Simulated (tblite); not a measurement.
Species: C5H11NO (charge +1 and doublet state).
SMILES with atom numbers: `[CH3:1][NH:2][C:3](=[O+:4])[CH:5]([CH3:6])[CH3:7]` (hydrogens: H8, H9, H10 on C1; H11 on N2; H12 on C5; H13, H14, H15 on C6; H16, H17, H18 on C7)

Geometry (GFN2-xTB, Å), atoms numbered from 1 in this order:
```xyz
18
C5H11NO angstrom
C      2.7859    0.4691   -0.0296
N      1.5048   -0.1866   -0.1571
C      0.3763    0.4973   -0.0105
O      0.2134    1.6785   -0.0281
C     -0.9104   -0.4590    0.1508
C     -1.8674    0.1775    1.1191
C     -1.4029   -0.5642   -1.2760
H      3.1795    0.4025    0.9880
H      3.4903   -0.0274   -0.6985
H      2.6788    1.5187   -0.3012
H      1.5104   -1.1987   -0.1384
H     -0.5489   -1.4196    0.5278
H     -2.2705    1.1107    0.7331
H     -1.4036    0.3642    2.0876
H     -2.6902   -0.5177    1.3071
H     -2.2171   -1.2957   -1.2919
H     -1.7968    0.3834   -1.6372
H     -0.6403   -0.9268   -1.9633
```

Calculated harmonic vibrations of the isolated species, GFN2-xTB (tblite), most abundant isotopes, no scaling. Errors from tens to a few hundred cm⁻¹ against measured bands are possible. One conformer, not necessarily the lowest. Open shells enter through the occupations alone, without spin polarisation, and single modes of such species can be off by tens of per cent.

Harmonic wavenumbers (cm⁻¹): 45.9, 120.7, 141.4, 184.4, 205.6, 222.5, 255.1, 281.6, 323.6, 442.8, 577.4, 582.9, 647.1, 700.1, 899.5, 908.4, 939.5, 1000.5, 1016.0, 1047.7, 1089.0, 1107.7, 1128.1, 1171.4, 1186.2, 1285.4, 1317.7, 1346.5, 1353.7, 1361.5, 1378.8, 1391.8, 1396.6, 1436.4, 1438.1, 1453.9, 1772.4, 2945.3, 2947.8, 2964.9, 2973.0, 3000.9, 3019.7, 3033.3, 3036.2, 3049.3, 3059.2, 3395.2.

A = 4655, B = 1677, C = 1521 MHz; mass 101.084 u (most abundant isotopes); point group C1, symmetry number 1; spin multiplicity 2.

Task: Zero-point energy?

Result: Half the sum of the wavenumbers: 33291 cm⁻¹ = 95.19 kcal/mol.

Task: What is S at 400 K and 1 bar for an ideal gas of classical rigid rotors and harmonic oscillators?

Result: Translation 41.24, rotation 28.57, vibration 34.41, spin (R ln 2) 1.38: S = 105.6 cal/(mol K).

Task: And Cp and H(400 K) − H(0)?

Result: Cp = 43.56 cal/(mol K), of which vibrations give 35.61 (their classical limit is 48 R = 95.4); H(400 K) − H(0) = 10.43 kcal/mol without the zero-point energy, 7.25 from vibrations.

Task: Which modes carry the vibrational entropy at 400 K?

Result: 45.9 cm⁻¹: 5.57; 120.7 cm⁻¹: 3.66; 141.4 cm⁻¹: 3.35; 184.4 cm⁻¹: 2.84; 205.6 cm⁻¹: 2.63; 222.5 cm⁻¹: 2.48 cal/(mol K); the other 42 give 13.87 together.

Task: How do the functions run with temperature in this model?

Result: 
| T (K) | S (cal/(mol K)) | Cp (cal/(mol K)) | H − H(0) (kcal/mol) | G − H(0) (kcal/mol) | ln q(vib) |
| --- | --- | --- | --- | --- | --- |
| 150 | 75.1 | 22.5 | 2.23 | -9.03 | 2.40 |
| 250 | 88.4 | 30.6 | 4.87 | -17.23 | 4.74 |
| 298.15 | 94.1 | 34.7 | 6.44 | -21.62 | 5.85 |
| 600 | 126.1 | 57.9 | 20.66 | -55.02 | 12.70 |
| 900 | 152.6 | 72.2 | 40.36 | -96.94 | 19.14 |

q(vib) and H(0) count from the zero-point level.

Task: What must be added to the electronic energy to get the Gibbs energy at 400 K and 1 bar?

Result: ZPE + [H(400 K) − H(0)] − T·S = 95.19 + 10.43 − 42.24 = 63.38 kcal/mol.

Hindered rotation and anharmonicity are outside this model. Other conformers, if any are populated, would add a mixing term that is left out. The structure is chiral; the term R ln 2 for an equal mix with its mirror image is left out.

Time and hardware: the GFN2-xTB harmonic vibrations run behind this (18 atoms in its input) took 0.53 s of wall time on one thread of Arm Neoverse V1. The host was shared, so the time is rough.
